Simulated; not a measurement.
Reactions of `FC([SiH3])I`.

Program: an electronic-structure code. Geometries: PBE0-D4/def2-TZVP. ΔE: electronic, gas phase. CCSD(T)/CBS adds triple-zeta CCSD(T) − MP2 to the extrapolated MP2 energy (def2 sets, frozen cores). This one scheme is used for every species. DFT in def2-TZVPP. Elements past krypton have def2 core potentials. For Br, I outer-core shells are correlated without core-valence functions, which leaves a few kJ/mol of doubt a bond. Scalar relativity is left out up to krypton. Each species was taken in one conformer, which may not be the lowest. Close contacts that the SMILES don't draw, and that count in the energies: Cl···B 2.13 Å in `BC(C)Cl`.

| reaction | PBE0-D4 (kcal/mol) | MP2/CBS(def2) (kcal/mol) | PBE-D4 (kcal/mol) | CCSD(T)/CBS(def2) (kcal/mol) |
| --- | --- | --- | --- | --- |
| `FC([SiH3])I` + `BC(C)Cl` → `BC([SiH3])Cl` + `CC(F)I` | -4.8 | -5.3 | -3.5 | -5.4 |
| `FC([SiH3])I` + CH₃SH → `CSC(F)[SiH3]` + HI | -4.5 | -2.6 | -4.0 | -2.9 |
| `FC([SiH3])I` + HBr → `FC(Br)I` + SiH₄ | 11.8 | 11.9 | 10.5 | 12.5 |
| `FC([SiH3])I` + `FC(F)(F)S` → `FC(F)(F)S[SiH3]` + `FCI` | -17.1 | -16.7 | -16.4 | -16.0 |
| `FC([SiH3])I` + `CB(N)O` → `CB(N)O[SiH3]` + `FCI` | -23.3 | -24.8 | -21.5 | -24.6 |
| `FC([SiH3])I` + `O[Si](O)(O)Cl` → `FC(I)[SiH2]Cl` + `O[SiH](O)O` | 3.7 | 2.1 | 3.4 | 2.8 |
| `FC([SiH3])I` + `C=C(C)O` → `C=C(C)O[SiH3]` + `FCI` | -19.1 | -20.8 | -17.5 | -20.5 |
| `FC([SiH3])I` + HCl → `[SiH3]C(Cl)I` + H–F | -6.2 | -12.2 | -5.4 | -8.7 |
| `FC([SiH3])I` + `COB(F)O[SiH3]` → `FB(O[SiH3])O[SiH3]` + `CC(F)I` | -39.6 | -43.7 | -37.5 | -41.8 |
| `FC([SiH3])I` → `[CH]F` + `[SiH3]I` | 65.4 | 66.4 | 66.3 | 60.7 |

Largest T1 diagnostic: 0.018, for `[CH]F`.

Wall-clock times of runs on species here (2 to 13 atoms): PBE-D4/def2-TZVPP single point (27 runs), 0.2 to 5.5 s each; PBE0-D4/def2-TZVP vibrational analysis (26 runs), 1.2 s to 4.4 min each. They ran on 2 to 4 threads of various AMD EPYC, Arm Neoverse and Intel Xeon processors (where recorded). Some hosts were shared with other jobs. The program was a development build.
